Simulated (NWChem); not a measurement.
```
               SMILES   formula  geometry optimised at
-  ------------------  --------  ---------------------
A  [OH][Sb]([OH])[Cl]  SbH2O2Cl          PBE0/def2-SVP
B  [OH][In]([Cl])[OH]  InH2O2Cl          PBE0/def2-SVP
C          [Cl][SnH3]    SnH3Cl          PBE0/def2-SVP
D    [OH][Sb]([F])[F]    SbHOF2          PBE0/def2-SVP
```

Rank by vertical ionisation energy (ΔSCF), lowest first, as NWChem gives it at CAM-B3LYP/def2-SVP; def2 core potentials past Kr. Flexible species stand in one conformer each, which need not be the lowest.

A (10.64 eV), C (10.95 eV), B (11.23 eV), D (11.72 eV)
